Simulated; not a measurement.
Reactions of C₃H₉NSi, SMILES `C=CN(C)[SiH3]`.

Gas-phase electronic energies from the program, PBE0-D4/def2-TZVP geometries. CBS: MP2 limit from def2 TZ/QZ plus the TZ coupled-cluster correction, frozen cores. This one scheme is used for every species. Functionals use def2-TZVPP. def2 core potentials past Kr. For Ga, Ge, Se, Sn outer-core shells are correlated without core-valence functions, which leaves a few kJ/mol of doubt a bond. Scalar relativity is left out up to krypton. Each species was taken in one conformer, which may not be the lowest.

```csv
reaction,B2PLYP (kJ/mol)
`C=CN(C)[SiH3]` + `SS` → `CSS` + `C=CN[SiH3]`,-28
`C=CN(C)[SiH3]` + `[OH][SnH3]` → `C[O][SnH3]` + `C=CN[SiH3]`,31
`C=CN(C)[SiH3]` + `N=C=C(O)F` → `OC(F)=C=N[SiH3]` + `C=CNC`,-1
`C=CN(C)[SiH3]` + PH₃ → `[SiH3]P` + `C=CNC`,34
`C=CN(C)[SiH3]` + `COB(N)O` → `COB(N)O[SiH3]` + `C=CNC`,-39
`C=CN(C)[SiH3]` + `[AlH2][GeH3]` → `[SiH3][AlH][GeH3]` + `C=CNC`,45
`C=CN(C)[SiH3]` + `B[SeH]` → `B[Se]C=C` + `CN[SiH3]`,11
`C=CN(C)[SiH3]` + `O[SiH2]N[SiH3]` → `[SiH3]N[SiH2]O[SiH3]` + `C=CNC`,-54
`C=CN(C)[SiH3]` + `[OH][Ga]([Cl])[Cl]` → `[SiH3][O][Ga]([Cl])[Cl]` + `C=CNC`,-47
```

(1) Give the CCSD(T)/CBS values in the same order. (An estimate is asked.)

Largest T1 diagnostic: 0.014, for `N=C=C(O)F`.

Results:

(1) Computed: -26, 36, 8, 37, -33, 46, 10, -49, -41 kJ/mol.

Wall times of runs on species here: PBE0-D4/def2-TZVP vibrational analysis (18 runs), 8.5 s to 7.1 min each. They ran on 2 to 4 threads of various AMD EPYC, Arm Neoverse and Intel Xeon processors (where recorded), plus one NVIDIA H100 GPU for one of the runs. Some shared hosts and GPUs; development build.
